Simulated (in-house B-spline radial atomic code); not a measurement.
Ionisation energies with and without relativity, with size and susceptibility from the Dirac run. Dirac energy differences include first-order Breit, QED and recoil terms. NIST's values go from ground level to ground level; the uncertainty of those that are theory runs from under 0.1 % in few-electron ions to several per cent in heavy many-electron ones. Computed with a radial B-spline atomic code at the basis-set limit: non-relativistic Hartree-Fock and Dirac-Hartree-Fock, averages of the configuration (point nuclei without relativity, finite nuclei with it).

For ions that NIST doesn't list, the configuration is carried over from the isoelectronic series.

Some pairs differ by more than the removed electron.

| ion | configuration | configuration after | ionisation non-relativistic (eV) | ionisation Dirac Breit and QED (eV) | tabulated value (eV) | tabulated kind | radius at density 0.001 (bohr) | diamagnetic susceptibility (10⁻⁶ cm³/mol) |
| --- | --- | --- | --- | --- | --- | --- | --- | --- |
| Si | [Ne] 3s2 3p2 | [Ne] 3s2 3p1 | 7.115 | 7.104 | 8.15168 | measured | 4.464 | -25.921 |
| Ni | [Ar] 3d8 4s2 | [Ar] 3d9 | ? | ? | ? | measured | ? | ? |
| As | [Ar] 3d10 4s2 4p3 | [Ar] 3d10 4s2 4p2 | 8.391 | 8.356 | 9.78855 | measured | 4.409 | -32.982 |
| Rb | [Kr] 5s1 | [Ar] 3d10 4s2 4p6 | ? | ? | ? | measured | ? | ? |
| Zr | [Kr] 4d2 5s2 | [Kr] 4d2 5s1 | 5.440 | 5.600 | 6.634126 | measured | 5.153 | -54.626 |
| In | [Kr] 4d10 5s2 5p1 | [Kr] 4d10 5s2 | 5.191 | 5.131 | 5.786356 | measured | 4.73 | -47.46 |
| Pr | [Xe] 4f3 6s2 | [Xe] 4f3 6s1 | 4.307 | 4.499 | 5.4702 | semi-empirical | 5.459 | -76.266 |
| Bi | [Xe] 4f14 5d10 6s2 6p3 | [Xe] 4f14 5d10 6s2 6p2 | 7.357 | 7.351 | 7.285516 | measured | 4.804 | -60.365 |
| Po | [Xe] 4f14 5d10 6s2 6p4 | [Xe] 4f14 5d10 6s2 6p3 | 8.532 | 8.576 | 8.41807 | measured | 4.748 | -60.791 |
| Am | [Rn] 5f7 7s2 | [Rn] 5f7 7s1 | ? | ? | ? | measured | ? | ? |
| Bh | [Rn] 5f14 6d5 7s2 | [Rn] 5f14 6d4 7s2 | 10.876 | 7.173 | 7.7 | semi-empirical | 4.751 | -67.403 |
| Ts | [Rn] 5f14 6d10 7s2 7p5 | [Rn] 5f14 6d10 7s2 7p4 | 9.054 | 10.089 | - | - | 4.912 | -78.082 |

Q: Fill in the row of Ni.

A: ionisation non-relativistic (eV): 6.115; ionisation Dirac Breit and QED (eV): 6.618; tabulated value (eV): 7.639878; radius at density 0.001 (bohr): 4.435; diamagnetic susceptibility (10⁻⁶ cm³/mol): -29.496.

Q: Fill in the row of Rb.

A: ionisation non-relativistic (eV): 3.742; ionisation Dirac Breit and QED (eV): 3.799; tabulated value (eV): 4.177128; radius at density 0.001 (bohr): 4.441; diamagnetic susceptibility (10⁻⁶ cm³/mol): -52.903.

Q: Fill in the row of Am.

A: ionisation non-relativistic (eV): 4.245; ionisation Dirac Breit and QED (eV): 4.997; tabulated value (eV): 5.97381; radius at density 0.001 (bohr): 5.292; diamagnetic susceptibility (10⁻⁶ cm³/mol): -80.148.

Cost: 48 timed runs behind this took 0.04 to 3.8 s of wall time each (median 0.54 s), on one thread (processor not recorded).
